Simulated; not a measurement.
`OBCO`. The species carries charge 0 and has multiplicity 1.

```xyz
9

O    -0.2210    0.7315    1.3424
B     0.0654    0.7839    0.0175
C     0.1085   -0.5752   -0.7482
O    -0.1578   -1.7273    0.0250
H    -0.2392    1.5845    1.7811
H     0.2736    1.8353   -0.5259
H    -0.6006   -0.5207   -1.5904
H     1.0958   -0.6704   -1.2291
H    -0.3246   -1.4415    0.9275
```

Q: List the harmonic frequencies (cm⁻¹, unscaled) at PBE0-D4/def2-TZVP. (An estimate is asked.)

A: Computed: 161, 214, 266, 489, 620, 732, 810, 972, 974, 1108, 1167, 1241, 1273, 1385, 1419, 1464, 2587, 2982, 2996, 3843, 3896.

Q: Is this a minimum?

A: Yes, all 21 modes are real.

Q: Give the ideal-gas thermochemistry at 298.15 K and 1 bar (rigid rotor, harmonic oscillator; point group Cs, symmetry number 1).

A: Zero-point energy 183.0 kJ/mol; H(298) − E = 199.1 kJ/mol; entropy 295.1 J/(mol·K), of which translation 159.9, rotation 101.0, vibration 34.2; G(298) − E = 111.1 kJ/mol.

Q: Rotational constants (cm⁻¹)?

A: 0.56, 0.1908, 0.1461.

Wall times of runs on this molecule (9 atoms): PBE0-D4/def2-TZVP relaxation, 49 s; PBE0-D4/def2-TZVP vibrational analysis, 75 s. They ran on 2 threads of Arm Neoverse V2. The hosts were shared, so the times are rough. The program was a development build.
